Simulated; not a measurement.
Polarisability of the polonium ion Po+, [Hg] 6p3, at imaginary frequency. All-electron calculation, scalar-relativistic Kohn-Sham, PBE, spin-unpolarised, spherical densities, finite nucleus; Fermi nuclear charge, rms radius 5.5628 fm. Program: a radial shooting solver on a logarithmic mesh with Libxc functionals. Response by self-consistent Sternheimer equations with the Hartree and adiabatic LDA kernel, the relativistic mass of each level held fixed and spin-orbit coupling left out.

w (hartree),alpha1(iw) (bohr^3)
0.00266,27.17
0.0143,27.13
0.0360,26.95
0.0697,26.38
0.118,25.06
0.186,22.62
0.280,18.99
0.413,14.62
0.605,10.34
0.892,6.811
1.35,4.225
2.12,2.428
3.59,1.199
6.94,0.4472
17.5,0.1054

Static values: alpha1 = 27.17 bohr^3 (4.026 angstrom^3; uncoupled 43.22).

Run time: the calculation behind this took 1 s of wall time on one thread (processor not recorded).
